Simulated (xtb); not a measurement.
Al₂Cl₂F₄, charge -1, doublet, geometry from GFN2-xTB of the parent state (such geometries of metal compounds can be far from the true shape) (a state made from the parent by changing its charge; the spin is typed, not shown lowest); xtb with GFN0-xTB.

xtb was given this input:
```
$ xtb mol.xyz --gfn 0 --chrg -1 --uhf 1 --json

# file mol.xyz
8

Al     1.45964656    -0.00886966     0.00954025
Al    -1.45964656     0.00886966    -0.00954025
Cl     0.00973733     1.60173173    -0.00065421
F      2.23181311    -0.01297337     1.45524415
F      2.25063673    -0.01426459    -1.42594686
Cl    -0.00973733    -1.60173173     0.00065421
F     -2.25063673     0.01426459     1.42594686
F     -2.23181311     0.01297337    -1.45524415
```

Question: Predict the main parts of the log of this xtb run.

Answer: 
```
   ID    Z sym.   atoms
    1   13 Al     1, 2
    2   17 Cl     3, 6
    3    9 F      4, 5, 7, 8

           -------------------------------------------------
          |                Calculation Setup                |
           -------------------------------------------------

           -------------------------------------------------
          |                 G F N 0 - x T B                 |
           -------------------------------------------------

          ...................................................
          :                      SETUP                      :
          :.................................................:
          :  # basis functions                  56          :
          :  # atomic orbitals                  52          :
          :  # shells                           20          :
          :  # electrons                        49          :
          :  electronic temp.          300.0000000     K    :
          :  accuracy                    1.0000000          :
          :  -> integral cutoff          0.2500000E+02      :
          :  -> integral neglect         0.1000000E-07      :
          ...................................................

         :::::::::::::::::::::::::::::::::::::::::::::::::::::
         ::                     SUMMARY                     ::
         :::::::::::::::::::::::::::::::::::::::::::::::::::::
         :: total energy             -28.279928220646 Eh    ::
         :: gradient norm              0.088403062759 Eh/a0 ::
         :: HOMO-LUMO gap              0.469249548788 eV    ::
         ::.................................................::
         :: H0 energy                -27.005696483149 Eh    ::
         :: repulsion energy           0.092287710156 Eh    ::
         :: electrostat energy        -1.363274562290 Eh    ::
         :: -> Gsolv                   0.000000000000 Eh    ::
         ::    -> Gsasa                0.000000000000 Eh    ::
         ::    -> Gshift               0.000000000000 Eh    ::
         :: dispersion energy         -0.003244885363 Eh    ::
         :: short-range corr.          0.000000000000 Eh    ::
         :: add. restraining           0.000000000000 Eh    ::
         :: total charge              -1.000000000000 e     ::
         :::::::::::::::::::::::::::::::::::::::::::::::::::::

           -------------------------------------------------
          |                Property Printout                |
           -------------------------------------------------

    * Orbital Energies and Occupations

         #    Occupation            Energy/Eh            Energy/eV
      -------------------------------------------------------------
         1        2.0000           -0.9899900             -26.9390
       ...           ...                  ...                  ...
        13        2.0000           -0.4485272             -12.2050
        14        2.0000           -0.4467527             -12.1568
        15        2.0000           -0.4436302             -12.0718
        16        2.0000           -0.4420972             -12.0301
        17        2.0000           -0.4416510             -12.0179
        18        2.0000           -0.4407941             -11.9946
        19        2.0000           -0.4407796             -11.9942
        20        2.0000           -0.4407787             -11.9942
        21        2.0000           -0.4405528             -11.9881
        22        2.0000           -0.4405288             -11.9874
        23        2.0000           -0.4404793             -11.9861
        24        2.0000           -0.4388352             -11.9413
        25        0.9999           -0.1520868              -4.1385 (HOMO)
        26        0.0001           -0.1348422              -3.6692 (LUMO)
        27                         -0.1209377              -3.2909
        28                         -0.1145900              -3.1182
        29                         -0.1098299              -2.9886
        30                         -0.0834646              -2.2712
        31                         -0.0791857              -2.1548
        32                         -0.0678960              -1.8475
        33                         -0.0660656              -1.7977
        34                         -0.0640466              -1.7428
        35                         -0.0637637              -1.7351
        36                         -0.0632415              -1.7209
       ...                                ...                  ...
        52                          2.8052715              76.3353
      -------------------------------------------------------------
                  HL-Gap            0.0172446 Eh            0.4692 eV
             Fermi-level            0.0000000 Eh            0.0000 eV

     #   Z          covCN         q      C6AA      α(0)
     1  13 Al       3.492     0.344   138.172    22.890
     2  13 Al       3.492     0.344   138.172    22.890
     3  17 Cl       1.542    -0.251   105.068    15.669
     4   9 F        0.672    -0.297    12.351     4.050
     5   9 F        0.672    -0.297    12.351     4.050
     6  17 Cl       1.542    -0.251   105.068    15.669
     7   9 F        0.672    -0.297    12.351     4.050
     8   9 F        0.672    -0.297    12.351     4.050

 Mol. C6AA /au·bohr⁶  :       3235.428960
 Mol. C8AA /au·bohr⁸  :     171094.216251
 Mol. α(0) /au        :         93.319291

Wiberg/Mayer (AO) data.
largest (>0.10) Wiberg bond orders for each atom

 ---------------------------------------------------------------------------
     #   Z sym  total        # sym  WBO       # sym  WBO       # sym  WBO
 ---------------------------------------------------------------------------
     1  13 Al   3.168 --     4 F    0.809     5 F    0.809     3 Cl   0.608
                             6 Cl   0.608     2 Al   0.331
     2  13 Al   3.168 --     8 F    0.809     7 F    0.809     6 Cl   0.608
                             3 Cl   0.608     1 Al   0.331
     3  17 Cl   1.306 --     1 Al   0.608     2 Al   0.608
     4   9 F    0.845 --     1 Al   0.809
     5   9 F    0.845 --     1 Al   0.809
     6  17 Cl   1.306 --     2 Al   0.608     1 Al   0.608
     7   9 F    0.845 --     2 Al   0.809
     8   9 F    0.845 --     2 Al   0.809
 ---------------------------------------------------------------------------

Topologies differ in total number of bonds
Writing topology from bond orders to xtbtopo.mol

 dipole moment from electron density (au)
     X       Y       Z
  -0.0000  -0.0000   0.0000  total (Debye):    0.000

           -------------------------------------------------
          | TOTAL ENERGY              -28.279928220646 Eh   |
          | GRADIENT NORM               0.088403062759 Eh/α |
          | HOMO-LUMO GAP               0.469249548788 eV   |
           -------------------------------------------------

normal termination of xtb
```
